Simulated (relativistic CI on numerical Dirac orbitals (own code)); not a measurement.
# Slater and spin-orbit integrals, Ra29+

Computed by Dirac-Coulomb-Breit CI, KLI orbitals optimised for each configuration, a model potential for QED, unscaled Slater integrals (own radial code, finite nucleus).

Slater integrals F^k, G^k are unscaled and averaged over j, outside the closed core [Ar] 3d10; ζ comes from projecting the Hamiltonian with its Breit term on Σ l·s of the shell.

- 4s2.4p6.4d10.4f13: ζ(4f) = 19535 cm⁻¹; <r>(4f) = 0.3645, <r^2>(4f) = 0.1536 (bohr units).
- 4s2.4p6.4d10.4f12.5s: F^2(4f,4f) = 286660, F^4(4f,4f) = 185930, F^6(4f,4f) = 135650, ζ(4f) = 19924, G^3(4f,5s) = 42087 cm⁻¹; <r>(4f) = 0.3617, <r^2>(4f) = 0.1512, <r>(5s) = 0.6503, <r^2>(5s) = 0.4712 (bohr units).
- 4s2.4p6.4d10.4f11.5s2: F^2(4f,4f) = 289430, F^4(4f,4f) = 187850, F^6(4f,4f) = 137100, ζ(4f) = 20316 cm⁻¹; <r>(4f) = 0.3588, <r^2>(4f) = 0.1487 (bohr units).

Averages of the first 10 configurations, taken without configuration mixing, which lowers the lowest level and can move excited configurations by several eV; other configurations of the list can lie among them:

| Configuration | Parity | States | Average energy above the lowest level (eV) |
| --- | --- | --- | --- |
| 4s2.4p6.4d10.4f13 | odd | 14 | 3.7 |
| 4s2.4p6.4d10.4f12.5s | even | 182 | 131.9 |
| 4s2.4p6.4d10.4f11.5s2 | odd | 364 | 271.5 |
| 4s2.4p6.4d9.4f14 | even | 10 | 341.2 |
| 4s2.4p6.4d10.4f12.5p | odd | 546 | 231.5 |
| 4s2.4p6.4d10.4f11.5s.5p | even | 4368 | 367.8 |
| 4s2.4p6.4d10.4f11.5p2 | odd | 5460 | 470.8 |
| 4s2.4p6.4d10.4f12.5d | even | 910 | 353.6 |
| 4s2.4p6.4d10.4f11.5s.5d | odd | 7280 | 493.0 |
| 4s2.4p5.4d10.4f14 | odd | 6 | 665.7 |

Cost: the run behind this needed 3.1 s of wall time on one thread (processor not recorded).
